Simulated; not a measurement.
Cost and result for the atomization energy of `C=N[SiH](C)[SiH3]` (14 atoms, 13 bonds).

Cartesian coordinates in Å:
```
C -1.0677 -0.1715 2.1440
N 0.0690 0.1172 1.6908
Si 0.6565 -0.2951 0.0965
C -0.4758 -1.4247 -0.8833
Si 0.9890 1.7431 -1.0111
H -1.8316 -0.7448 1.5945
H -1.3587 0.1482 3.1517
H 1.9686 -0.9669 0.3035
H -0.6487 -2.3664 -0.3554
H -1.4440 -0.9580 -1.0805
H -0.0185 -1.6622 -1.8474
H -0.3103 2.4567 -1.1617
H 1.5416 1.5031 -2.3741
H 1.9305 2.6212 -0.2675
```

Charge 0, multiplicity 1. All single points use the PBE0-D4/def2-TZVP geometry. It is one conformer, not always the lowest. Program: an electronic-structure code. All runs use 4 threads of an Arm Neoverse N1 on a shared host. Times are those of one run each, without the atoms' runs, and a repeat can differ threefold. Electronic energies, without spin–orbit coupling; frozen cores. CCSD(T)/CBS adds CCSD(T) − MP2 in def2-TZVPP to the MP2 limit, and its time is that of the two runs behind it. T1 = 0.013. B3LYP takes the VWN-RPA correlation (the form of Gaussian; ORCA's B3LYP/G).

CCSD(T)/CBS is a level of theory with its own doubt, some kJ/mol a heavy atom from the limit and from the frozen cores, so smaller differences don't rank the functionals.

```
                             level  functions  wall time  atomization (kcal/mol)  difference from CCSD(T)/CBS  per bond
   PBE-D4/def2-TZVPP (with forces)        303      5.5 s                  1185.3                         12.7       1.0
                PBE0-D4/def2-TZVPP        303        7 s                  1170.7                         -1.9      -0.1
r2SCAN-D4/def2-TZVPP (with forces)        303       10 s                  1172.2                         -0.4       0.0
 B3LYP-D4/def2-TZVPP (with forces)        303       12 s                  1177.0                          4.4       0.3
                 B2PLYP/def2-TZVPP        303       14 s                  1160.1                        -12.5      -1.0
                ωB97X-V/def2-TZVPP        303       18 s                  1179.8                          7.2       0.6
  ωB97M-V/def2-TZVPP (with forces)        303       26 s                  1175.7                          3.1       0.2
                    MP2/def2-QZVPP        581       60 s                  1164.1                         -8.5      -0.7
                CCSD(T)/def2-TZVPP        303     22 min                  1142.2                        -30.4      -2.3
                 CCSD(T)/CBS(def2)          –     23 min                  1172.6                          0.0       0.0
```

From PBE to PBE0 (25 % exact exchange), in def2-TZVPP and without D4, the atomization energy moves by −13.5 kcal/mol: exact exchange takes away binding that semilocal exchange gives to molecules. The D4 term adds +12.1 kcal/mol with B3LYP and +6.5 kcal/mol with PBE0; it sums over pairs of atoms, weighted by their polarisabilities, and B3LYP, whose exchange is more repulsive, gets the larger term. In def2-TZVPP, CCSD(T) changes the Hartree–Fock value by +278.4 kcal/mol (the triples alone add +15.1 kcal/mol) and MP2 changes it by +282.2 kcal/mol; breaking electron pairs costs correlation energy, which Hartree–Fock lacks.
